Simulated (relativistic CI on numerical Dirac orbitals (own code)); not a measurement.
Radial parameters of Fl L

Method of calculation: Dirac-Coulomb-Breit CI, separate exchange-only KLI orbitals for each configuration, model QED (radiative potential, 1s self-energy scaled to tabulated hydrogen-like ionisation energies up to Z = 110 and extrapolated), unscaled Slater integrals (own radial code, finite nucleus).

Slater integrals F^k, G^k are unscaled and averaged over j, outside the closed core [Kr] 4d10; ζ comes from projecting the Hamiltonian with its Breit term on Σ l·s of the shell.

- 4f14.5s2.5p3: F^2(5p,5p) = 227130, ζ(5p) = 1.6376e+06 cm⁻¹; <r>(5p) = 0.4506, <r^2>(5p) = 0.2284 (bohr units).
- 4f14.5s2.5p2.5d: F^2(5p,5p) = 227140, ζ(5p) = 1.6394e+06, F^2(5p,5d) = 216670, G^1(5p,5d) = 263700, G^3(5p,5d) = 169260, ζ(5d) = 160930 cm⁻¹; <r>(5p) = 0.4505, <r^2>(5p) = 0.2284, <r>(5d) = 0.4835, <r^2>(5d) = 0.2636 (bohr units).
- 4f14.5s.5p4: F^2(5p,5p) = 227170, G^1(5s,5p) = 279450, ζ(5p) = 1.6335e+06 cm⁻¹; <r>(5s) = 0.409, <r^2>(5s) = 0.187, <r>(5p) = 0.4504, <r^2>(5p) = 0.2283 (bohr units).

Averages of the first 10 configurations, taken without configuration mixing, which lowers the lowest level and can move excited configurations by several eV; other configurations of the list can lie among them:

```tsv
Configuration	Parity	States	Average energy above the lowest level (eV)
4f14.5s2.5p3	odd	20	304.9
4f14.5s2.5p2.5d	even	150	616.4
4f14.5s.5p4	even	30	629.8
4f14.5s2.5p.5d2	odd	270	930.9
4f14.5p5	odd	6	964.6
4f14.5s2.5p2.5f	odd	210	863.9
4f14.5s.5p3.5d	odd	400	937.2
4f14.5s2.5p2.5g	even	270	1082.4
4f14.5s2.5p.5f2	odd	546	1423.6
4f14.5s.5p3.5f	even	560	1185.3
```

Timing: the run behind this needed 0.92 s (wall time) on one thread (processor not recorded).
